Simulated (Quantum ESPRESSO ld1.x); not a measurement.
The numbers below are computed, except where a source is named.
ld1.x (Quantum ESPRESSO 7.5) input

```
 &input
    atom='Fr',
    iswitch=1,
    rel=0,
    lsd=1,
    dft='PZ',
    config='[Hg] 6p5.5 6d0.5',
    verbosity='high',
    prefix='ld1',
    max_out_wfc=37,
    file_charge='ld1.rho',
 /
```

Command: `OMP_NUM_THREADS=1 ld1.x < ld1.in > ld1.out`

It prints (banner and zero overlaps left out):

```
     Program LD1 v.7.5 starts

     --------------------------- All-electron run ----------------------------

     atomic number is 87.00
     dft =PZ   lsd =1 sic =0 latt =0  beta=0.20 tr2=1.0E-14
     Exchange-correlation= PZ
                           (   1   1   0   0   0   0   0)
     mesh =2009 r(mesh) =  99.29467 a.u. xmin = -7.00 dx = 0.00800
     1 Ry =  13.60569312 eV

     n l     nl                  e(Ry)          e(Ha)          e(eV)
     1 0     1S 1( 1.00)   -6567.002141730   -3283.501070865 -89348.6158784
     2 0     2S 1( 1.00)   -1123.932541637    -561.966270818 -15291.8812525
     2 1     2P 1( 3.00)   -1085.300613340    -542.650306670 -14766.2670913
     3 0     3S 1( 1.00)    -276.389964296    -138.194982148  -3760.4770365
     3 1     3P 1( 3.00)    -257.685107351    -128.842553675  -3505.9844930
     4 0     4S 1( 1.00)     -66.191898499     -33.095949249   -900.5866582
     4 1     4P 1( 3.00)     -57.766158443     -28.883079221   -785.9486247
     3 2     3D 1( 5.00)    -222.641275397    -111.320637698  -3029.1888696
     5 0     5S 1( 1.00)     -13.486351278      -6.743175639   -183.4911568
     5 1     5P 1( 3.00)     -10.413512230      -5.206756115   -141.6830517
     4 2     4D 1( 5.00)     -42.094796655     -21.047398328   -572.7288854
     6 0     6S 1( 1.00)      -2.132953514      -1.066476757    -29.0203110
     5 2     5D 1( 5.00)      -5.187775747      -2.593887873    -70.5832848
     4 3     4F 1( 7.00)     -20.571152157     -10.285576079   -279.8847834
     6 1     6P 1( 3.00)      -1.370015137      -0.685007568    -18.6400055
     6 2     6D 1( 0.50)      -0.414041357      -0.207020678     -5.6333196
     1 0     1S 2( 1.00)   -6567.001208777   -3283.500604388 -89348.6031849
     2 0     2S 2( 1.00)   -1123.931715351    -561.965857675 -15291.8700103
     2 1     2P 2( 3.00)   -1085.299611324    -542.649805662 -14766.2534582
     3 0     3S 2( 1.00)    -276.389181728    -138.194590864  -3760.4663891
     3 1     3P 2( 3.00)    -257.684249553    -128.842124776  -3505.9728220
     4 0     4S 2( 1.00)     -66.190579849     -33.095289925   -900.5687171
     4 1     4P 2( 3.00)     -57.764769310     -28.882384655   -785.9297246
     3 2     3D 2( 5.00)    -222.640395169    -111.320197584  -3029.1768934
     5 0     5S 2( 1.00)     -13.482622405      -6.741311203   -183.4404229
     5 1     5P 2( 3.00)     -10.409526272      -5.204763136   -141.6288200
     4 2     4D 2( 5.00)     -42.093324497     -21.046662248   -572.7088556
     6 0     6S 2( 1.00)      -2.107252779      -1.053626389    -28.6706346
     5 2     5D 2( 5.00)      -5.182102582      -2.591051291    -70.5060975
     4 3     4F 2( 7.00)     -20.569633759     -10.284816880   -279.8641246
     6 1     6P 2( 2.50)      -1.341781128      -0.670890564    -18.2558623
     6 2     6D 2( 0.00)      -0.387296818      -0.193648409     -5.2694417

     final scf error:  6.5E-15 reached in  27 iterations

     Etot =  -44939.852636 Ry,  -22469.926318 Ha, -611437.843956 eV
     Total magnetization:    1.00 Bohr mag.

     Ekin =   44926.503641 Ry,   22463.251820 Ha,  611256.221623 eV
     Encl = -106723.597672 Ry,  -53361.798836 Ha,-1452048.518905 eV
     Eh   =   17634.387498 Ry,    8817.193749 Ha,  239928.064711 eV
     Exc  =    -777.146103 Ry,    -388.573051 Ha,  -10573.611386 eV
```

Run on one thread of a shared host, so times are rough (Intel(R) Xeon(R) Processor @ 2.60GHz): 0.71 s of CPU time, 0.76 s wall, 27 iterations on 2009 mesh points.
